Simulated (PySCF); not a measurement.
B(CCH)(Me)(OMe) (C₄H₇BO), SMILES B(C)(OC)C#C.

Geometry optimised at PBE0-D3(BJ)/def2-SVP. The structure was generated by enumeration, and PubChem lists no compound with its InChIKey, so it may never have been made. The values are those of a single conformer.

Vertical ionisation energy (IE) and electron affinity (EA) in eV. Rows of orbital energies are one-electron estimates. Where ΔSCF, EOM or ADC give a negative EA the extra electron is unbound and the value depends on the basis.

```tsv
level	IE	EA
−ε(HOMO), −ε(LUMO), PBE0/def2-TZVP (PySCF)	7.84	0.72
−ε(HOMO), −ε(LUMO), PBE/def2-TZVP (PySCF)	6.60	1.67
```
